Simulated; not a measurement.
`B[CH]([AlH2])BN` + `N=CO` → `N=COBN` + `B[CH2][AlH2]`  (ligand exchange at a B–C bond)

Gas-phase electronic energies from the program, PBE0-D4/def2-TZVP geometries. CBS: MP2 limit from def2 TZ/QZ plus the TZ coupled-cluster correction, frozen cores. This one scheme is used for every species. Functionals use def2-TZVPP. One conformer a species, not always the lowest.

```csv
level,ΔE (eV)
r2SCAN-D4,-0.59
ωB97X-V,-0.70
HF/def2-QZVPP,-1.05
MP2/def2-QZVPP,-0.67
```

(1) What does CCSD(T)/CBS give? (Estimate.)

Largest T1 diagnostic among the species: 0.014.

Answers

(1) The program gave: -0.70 eV. The listed levels differ from it by 0.11, 0.00, -0.35, 0.03 eV.

In def2-TZVPP, CCSD(T) changes the Hartree–Fock value by +0.34 eV (the triples alone add +0.05 eV) and MP2 changes it by +0.37 eV. From PBE to PBE0 (25 % exact exchange), in def2-TZVPP and without D4, ΔE moves by −0.05 eV. The D4 term adds +0.04 eV with B3LYP and +0.02 eV with PBE0; it sums over pairs of atoms, weighted by their polarisabilities, and B3LYP, whose exchange is more repulsive, gets the larger term.

B3LYP here is the variant with VWN-RPA as its local correlation; programs differ in this.

CCSD(T)/CBS has its own doubt, a few kJ/mol and more with outer-core shells, so smaller differences from it don't rank the levels.

Wall times of runs on species here (6 to 13 atoms): PBE0-D4/def2-TZVPP single point (4 runs), 0.85 to 5.5 s each on 2 to 4 threads; CCSD(T)/def2-QZVPP single point, 9.2 min on 2 threads. They ran on various AMD EPYC and Arm Neoverse processors. The hosts were shared, and the program was a development build.
